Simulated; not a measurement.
Values are calculated unless marked as measured or tabulated.
Q: The hassium ion Hs+, [Rn] 5f14 6d5 7s2. Level of theory: non-relativistic Kohn-Sham, exchange-only B88, spin-polarised, spherical densities, point nucleus (a radial shooting solver on a logarithmic mesh with Libxc functionals). Every spin shell is full or empty, so the densities are truly spherical. Functionals are evaluated on that one density, not self-consistently. Rank these orbital-free kinetic functionals by their error against the exact value of the orbitals, and give that value: Thomas-Fermi, von Weizsacker, TF + vW, TF + vW/9, TF + vW/5, LC94, Perdew 92, Thakkar, PG1, DePristo-Kress, Ernzerhof.

A: Exact: 37553.9 hartree. From best to worst, with 100 (|E| - |E exact|)/|E exact| (equal figures are ties): LC94 +0.04, DePristo-Kress -0.20, Ernzerhof -0.44, Perdew 92 -0.62, TF + vW/9 -0.62, Thakkar -0.85, TF + vW/5 +2.22, Thomas-Fermi -4.18, PG1 +11.06, TF + vW +27.81, von Weizsacker -68.01.

Run time: the calculation behind this took 0.5 s on one thread of Arm Neoverse N1. The host was shared with other jobs.
